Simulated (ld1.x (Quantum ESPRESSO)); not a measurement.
# Plane-wave convergence, TM potential for uranium (U)

U (Z = 92), norm-conserving Troullier–Martins (Kleinman–Bylander form), made with ld1.x (Quantum ESPRESSO) 7.5 (PBEsol, scalar-relativistic). Core [Xe] 4f14 5d10, reference 5f2.5 6s2 6p6 6d1.5 7s2 7p0. Waves: 6p (bound): rc 3.10 bohr; 6d (bound): rc 3.35 bohr; 5f (bound): rc 1.20 bohr; 6s (bound): rc 1.40 bohr. Local part: the s channel. Core correction: Bessel-smoothed model core inside 1.25 bohr.

Occupied shells without a wave of their own: 7s. They enter only through the test configuration that unscreens the potential, and ld1.x also counts them in the model core charge.

The pseudo-atom Hamiltonian at the reference potential is diagonalised in spherical Bessel functions j_l(qr) that vanish at 20 bohr, with q² up to the cutoff. All-electron valence levels (Ry): 6p -1.7849, 7p -0.0858, 6d -0.2010, 5f -0.3548, 6s -3.6228, 7s -0.3275.

How do the lowest levels (Ry) of each channel move with the cutoff, and are there ghosts?

```csv
cutoff (Ry),p #1,p #2,d #1,d #2,f #1,f #2,s #1,s #2,s #3,Σ f·Δε (mRy)
8,-1.7744,-0.0873,-0.1959,0.0517,0.0969,0.2033,-3.0689,-0.2537,0.0120,2468.5
12,-1.7844,-0.0896,-0.2009,0.0513,0.0969,0.2024,-3.3883,-0.2933,0.0064,1682.6
21,-1.7849,-0.0900,-0.2010,0.0513,0.0968,0.2005,-3.5712,-0.3274,0.0019,1245.1
30,-1.7850,-0.0903,-0.2010,0.0513,0.0966,0.1976,-3.5763,-0.3283,0.0017,1232.6
40,-1.7850,-0.0904,-0.2010,0.0513,0.0962,0.1885,-3.6056,-0.3312,0.0014,1167.1
50,-1.7850,-0.0904,-0.2010,0.0513,0.0882,0.1134,-3.6186,-0.3333,0.0011,1116.9
70,-1.7850,-0.0904,-0.2010,0.0513,-0.1776,0.0977,-3.6201,-0.3337,0.0010,448.8
90,-1.7850,-0.0904,-0.2010,0.0513,-0.3065,0.0975,-3.6222,-0.3338,0.0010,121.9
110,-1.7850,-0.0904,-0.2010,0.0513,-0.3460,0.0975,-3.6226,-0.3339,0.0010,22.3
160,-1.7850,-0.0904,-0.2010,0.0513,-0.3546,0.0975,-3.6228,-0.3340,0.0010,0.2
200,-1.7850,-0.0904,-0.2010,0.0513,-0.3546,0.0975,-3.6228,-0.3340,0.0010,0.1
400,-1.7850,-0.0904,-0.2010,0.0513,-0.3547,0.0975,-3.6228,-0.3340,0.0010,0.0
```

Result: no extra level below or beside the all-electron valence levels (p, d, f, s tested); 10 mRy is reached at 120 Ry and 1 mRy at 160 Ry.

ld1.x takes every shell without a wave as core, so the model core holds the 7s electrons as well and exchange and correlation see them twice. This cancels in the reference configuration, but the file is broken for other ones, and its errors say nothing about a proper core correction. 4 of 7 tests not solved or not reliable.

The calculation behind this needed 4.1 s of wall time on one thread (processor not recorded).
